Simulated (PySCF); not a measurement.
**`O=c1occ(C(F)=C(F)F)o1`: 4 charge schemes on one density**

C5HF3O3.
Geometry (GFN2-xTB, Å), atoms numbered from 1 in this order:
```xyz
12
C5HF3O3 angstrom
O      3.042   -1.353   -0.344
C      2.153   -0.589   -0.199
O      2.277    0.752   -0.006
C      1.029    1.269    0.116
C      0.137    0.264    0.001
C     -1.303    0.276    0.055
F     -1.846    1.489    0.251
C     -2.112   -0.785   -0.070
F     -3.427   -0.726   -0.013
F     -1.695   -2.016   -0.264
O      0.828   -0.901   -0.197
H      0.917    2.321    0.275
```

Density: PBE0/pcSseg-1 (PySCF); schemes: Mulliken, IAO, Hirshfeld and ESP-fitted. Geometry: GFN2-xTB, one conformer, isolated molecule.

Question: Which atoms carry the highest charge in the Mulliken, IAO, Hirshfeld and ESP-fitted schemes?

Answer: All schemes agree: Mulliken C2 (+0.671); IAO C2 (+0.656); Hirshfeld C2 (+0.265); ESP-fitted C2 (+0.889).

Question: At which atom do the 4 schemes differ most?

Answer: At C2: from +0.265 (Hirshfeld) to +0.889 e (ESP-fitted), 0.624 e apart.

Question: For which atoms does the sign change between the 4 schemes (beyond +0.03 e in one, beyond −0.03 e in another)?

Answer: C4 and C6.

Question: Tabulate the Mulliken, IAO, Hirshfeld and ESP-fitted charges.

Answer: In e:

```json
{"atom": "O1", "environment": "carbonyl oxygen", "Mulliken": "-0.358", "IAO": "-0.421", "Hirshfeld": "-0.258", "ESP-fitted": "-0.525"}
{"atom": "C2", "environment": "ring carbonyl carbon", "Mulliken": "+0.671", "IAO": "+0.656", "Hirshfeld": "+0.265", "ESP-fitted": "+0.889"}
{"atom": "O3", "environment": "ring oxygen", "Mulliken": "-0.382", "IAO": "-0.276", "Hirshfeld": "-0.076", "ESP-fitted": "-0.319"}
{"atom": "C4", "environment": "unsaturated ring CH carbon", "Mulliken": "+0.188", "IAO": "-0.013", "Hirshfeld": "+0.006", "ESP-fitted": "-0.051"}
{"atom": "C5", "environment": "unsaturated ring carbon", "Mulliken": "+0.077", "IAO": "+0.116", "Hirshfeld": "+0.026", "ESP-fitted": "+0.172"}
{"atom": "C6", "environment": "vinylic C–F carbon", "Mulliken": "+0.165", "IAO": "+0.176", "Hirshfeld": "+0.033", "ESP-fitted": "-0.161"}
{"atom": "F7", "environment": "vinyl fluorine", "Mulliken": "-0.257", "IAO": "-0.251", "Hirshfeld": "-0.065", "ESP-fitted": "-0.104"}
{"atom": "C8", "environment": "=CF2 carbon", "Mulliken": "+0.599", "IAO": "+0.530", "Hirshfeld": "+0.163", "ESP-fitted": "+0.507"}
{"atom": "F9", "environment": "vinyl fluorine", "Mulliken": "-0.221", "IAO": "-0.218", "Hirshfeld": "-0.052", "ESP-fitted": "-0.143"}
{"atom": "F10", "environment": "vinyl fluorine", "Mulliken": "-0.209", "IAO": "-0.215", "Hirshfeld": "-0.044", "ESP-fitted": "-0.147"}
{"atom": "O11", "environment": "ring oxygen", "Mulliken": "-0.404", "IAO": "-0.286", "Hirshfeld": "-0.081", "ESP-fitted": "-0.329"}
{"atom": "H12", "environment": "hydrogen on C4", "Mulliken": "+0.130", "IAO": "+0.203", "Hirshfeld": "+0.084", "ESP-fitted": "+0.211"}
```

Mean size of the charges over all atoms: Mulliken 0.305 e, ESP-fitted 0.297 e, IAO 0.280 e, Hirshfeld 0.096 e. Each set sums to the total charge, 0, to within 0.001 e. The IAO scheme counts the electrons in orthogonalised intrinsic atomic orbitals, a minimal basis polarised so that it spans the occupied orbitals exactly.

Question: How closely do the schemes follow one another over all atoms?

Answer: Correlation coefficient and root-mean-square difference: Mulliken with IAO 0.97, 0.082 e; IAO with Hirshfeld 0.95, 0.210 e; Hirshfeld with ESP-fitted 0.95, 0.258 e; IAO with ESP-fitted 0.93, 0.136 e; Mulliken with Hirshfeld 0.91, 0.243 e; Mulliken with ESP-fitted 0.91, 0.160 e.

Question: How many electrons does the IAO scheme count on C6?

Answer: Z − q = 6 − (+0.176) = 5.824.

A run of the PBE0/pcSseg-1 NMR shielding calculation behind this (12 atoms in its input) took 28 s of wall time on one thread of Arm Neoverse V1, with a peak memory of 0.83 GiB. The host was shared, so the time is rough.
